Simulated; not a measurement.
A made-up structure of C₂H₂OSe, closed shell:

```
6
angstrom
C -0.6848 -0.7234 0.5775
C 0.5107 -0.3000 0.3386
O 1.6370 0.0807 0.1751
Se -1.9350 -0.4364 -0.7497
H 2.5511 0.3791 0.0475
H -2.1661 0.9715 -0.3767
```

It is relaxed with PBE-D4/def2-SVP and then PBE0-D4/def2-TZVP. Atoms count as bonded within 1.22 times the sum of their covalent radii (H–H: 0.88 Å). The end point is not checked to be a true minimum.

Problem. Does its bonding change? (Judge from chemistry; the calculation decides.)

Solution. Computed: No: no bond forms or breaks.

Where it ends: The first stage lowers the energy by 2.22 eV in 21 steps. It ends as C₂H₂OSe ([OH][C][C][SeH]):
C1  (-0.432, -0.222, -0.150)
C2  (0.764, -0.111, -0.067)
O3  (2.055, 0.033, -0.078)
Se4  (-2.208, -0.597, -0.251)
H5  (2.398, 0.064, 0.824)
H6  (-2.664, 0.804, -0.266)
(Å)

Labels in which every atom is bracketed show which atoms are joined, not bond orders.

For scale, one of the runs: PBE0-D4/def2-TZVP relaxation, 153 basis functions, launched by `dft run in.yaml --threads 2 --pin off --events-out ev --progress --plain --max-ram 4352MiB`. The run took about 25 s on 2 CPU threads of an Arm Neoverse V1 (shared host).
